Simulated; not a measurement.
All-electron atom: Tl4.25+ in [Xe] 4f14 5d(up 4.75, down 4) (fractional occupations, a model configuration). Calculated with a radial shooting solver on a logarithmic mesh with Libxc functionals: scalar-relativistic Kohn-Sham, r2SCAN, spin-polarised, spherical densities, finite nucleus; meta-GGA in the generalised Kohn-Sham scheme; Fermi nuclear charge, rms radius 5.4759 fm.

Radial electron density D(r) = 4 pi r^2 rho(r):

| r (bohr) | D(r) (e/bohr) | spin D(r) |
|---|---|---|
| 0.001088 | 13.20 | -0.0000295 |
| 0.00144 | 19.59 | -0.0000435 |
| 0.001905 | 28.52 | -0.0000626 |
| 0.002521 | 40.51 | -0.0000875 |
| 0.003336 | 55.68 | -0.000118 |
| 0.004413 | 73.33 | -0.000151 |
| 0.005839 | 91.33 | -0.000183 |
| 0.007726 | 106.0 | -0.000206 |
| 0.01022 | 112.9 | -0.000218 |
| 0.01353 | 110.0 | -0.000215 |
| 0.0179 | 102.1 | -0.000131 |
| 0.02368 | 101.6 | 0.000426 |
| 0.03133 | 119.0 | 0.00292 |
| 0.04146 | 145.2 | 0.0110 |
| 0.05485 | 151.5 | 0.0305 |
| 0.07258 | 130.0 | 0.0621 |
| 0.09603 | 120.4 | 0.0863 |
| 0.1271 | 140.1 | 0.0637 |
| 0.1681 | 130.4 | 0.00390 |
| 0.2224 | 87.02 | 0.0244 |
| 0.2943 | 85.29 | 0.152 |
| 0.3894 | 93.18 | 0.140 |
| 0.5152 | 59.13 | -0.00704 |
| 0.6817 | 30.53 | 0.166 |
| 0.902 | 23.38 | 0.630 |
| 1.193 | 15.66 | 0.746 |
| 1.579 | 6.604 | 0.430 |
| 2.089 | 1.673 | 0.123 |
| 2.765 | 0.2230 | 0.0156 |
| 3.658 | 0.01207 | 0.000697 |

D(r) has 4 maxima, at r = 0.0108, 0.0502, 0.140, 0.359 bohr, and minima at 0.0210, 0.0901, 0.255 bohr, inside which lie 1.88, 11.01, 29.97 electrons.

Cost: the calculation behind this took 0.24 s (wall time) on one thread (processor not recorded).
